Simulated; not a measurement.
Values are calculated unless marked as measured or tabulated.
Problem. The mean radii <r> (bohr) of the occupied orbitals of an atom or ion are listed with their occupations. Level of theory: scalar-relativistic Kohn-Sham, PBE, spin-unpolarised, spherical densities, point nucleus (a radial shooting solver on a logarithmic mesh with Libxc functionals).

orbital  occ.      <r>
1s          2  0.01363
2s          2  0.05726
2p          6  0.05340
3s          2   0.1477
3p          6   0.1521
3d         10   0.1383
4s          2   0.3197
4p          6   0.3443
4d         10   0.3569
4f         14   0.3523
5s          2   0.6558
5p          6   0.7287
5d          8   0.8221

Name the element and its charge.

Solution. Z = 92, uranium, charge +16: U16+ in [Xe] 4f14 5d8. The 1s radius gives Z: for a bare nucleus <r> = (2 gamma + 1)/(2Z) with gamma = sqrt(1 - (Z/c)^2), 0.01349 bohr for Z = 92, and screening makes it slightly larger (0.01363 here). The occupations add up to 76, and the charge is Z minus that.

The run behind this took 0.18 s of wall time on one thread (processor not recorded).
